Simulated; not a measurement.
Results of a calculation; reference values are marked as such.
Task: Coulomb parameter of the 4f shell of the dysprosium ion Dy3+ in the model configuration [Xe] 4f7 6p2, as a second difference U = [E(n + 0.5) + E(n - 0.5) - 2 E(n)] / (0.5)^2 with all orbitals relaxed. "Bare": the charge of the atom changes with n. "Screened": the 6p shell takes up the change at fixed total charge, which measures U(4f,4f) + U(6p,6p) - 2 U(4f,6p). Level of theory: Dirac Kohn-Sham, LDA (Slater exchange, Perdew-Wang correlation), spin-unpolarised, spherical densities, finite nucleus; open shells are shared between the two j in proportion to 2j + 1; Fermi nuclear charge, rms radius 5.2218 fm (a radial shooting solver on a logarithmic mesh with Libxc functionals). Estimate both.

Result: U(bare) = 21.742 eV, U(screened by 6p) = 11.143 eV.

Run times: 5 timed runs behind this took 0.15 to 0.16 s of wall time each (median 0.15 s), on one thread (processor not recorded).
